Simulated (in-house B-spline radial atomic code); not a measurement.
Successive ionisation energies of thorium; each step leads to the configuration of the next row (after the last: [He] 2s2 2p1/2(1)). Dirac energy differences include first-order Breit, QED and recoil terms. NIST's values go from ground level to ground level; the uncertainty of those that are theory runs from under 0.1 % in few-electron ions to several per cent in heavy many-electron ones. Computed with a radial B-spline atomic code at the basis-set limit: Dirac-Hartree-Fock, jj configuration that fills j = l - 1/2 first, finite nuclei.

A number in brackets counts the electrons of a j subshell.

| ion | configuration | ionisation energy (eV) | tabulated value (eV) | tabulated kind | computed minus tabulated (eV) | highest orbital | largest mean radius (bohr) |
| --- | --- | --- | --- | --- | --- | --- | --- |
| Th75+ | [Ne] 3s2 3p1/2(2) 3p3/2(1) | 9692.7 | 9690 | tabulated theory | 3 | 3p3/2 | 0.14703 |
| Th76+ | [Ne] 3s2 3p1/2(2) | ? | ? | tabulated theory | ? | ? | ? |
| Th77+ | [Ne] 3s2 3p1/2(1) | 10971.7 | 10970 | tabulated theory | 2 | 3p1/2 | 0.14131 |
| Th78+ | [Ne] 3s2 | 11339.9 | 11340 | tabulated theory | 0 | 3s1/2 | 0.14085 |
| Th79+ | [Ne] 3s1 | ? | ? | tabulated theory | ? | ? | ? |
| Th80+ | [He] 2s2 2p6 | 24064.2 | 24060 | tabulated theory | 4 | 2p3/2 | 0.057602 |
| Th81+ | [He] 2s2 2p1/2(2) 2p3/2(3) | ? | ? | tabulated theory | ? | ? | ? |
| Th82+ | [He] 2s2 2p1/2(2) 2p3/2(2) | 24923.5 | 24940 | tabulated theory | -16 | 2p3/2 | 0.057211 |
| Th83+ | [He] 2s2 2p1/2(2) 2p3/2(1) | 25358.3 | 25360 | tabulated theory | -2 | 2p3/2 | 0.057016 |
| Th84+ | [He] 2s2 2p1/2(2) | 29411.0 | 29410 | tabulated theory | 1 | 2p1/2 | 0.056823 |

(1) Fill in the row of Th76+.

(2) Fill in the row of Th79+.

(3) Fill in the row of Th81+.

(4) Where is the largest jump?

## Answers

(1) ionisation energy (eV): 10786.0; tabulated value (eV): 10790; computed minus tabulated (eV): -4; highest orbital: 3p1/2; largest mean radius (bohr): 0.14177.

(2) ionisation energy (eV): 11513.8; tabulated value (eV): 11510; computed minus tabulated (eV): 4; highest orbital: 3s1/2; largest mean radius (bohr): 0.14035.

(3) ionisation energy (eV): 24492.2; tabulated value (eV): 24480; computed minus tabulated (eV): 12; highest orbital: 2p3/2; largest mean radius (bohr): 0.057406.

(4) From Th79+ to Th80+, by a factor of 2.09 (11514 to 24064 eV); the highest orbital goes from 3s1/2 to 2p3/2.

Time and hardware: 11 timed runs behind this took 0.08 to 0.43 s of wall time each (median 0.19 s), on one thread (processor not recorded).
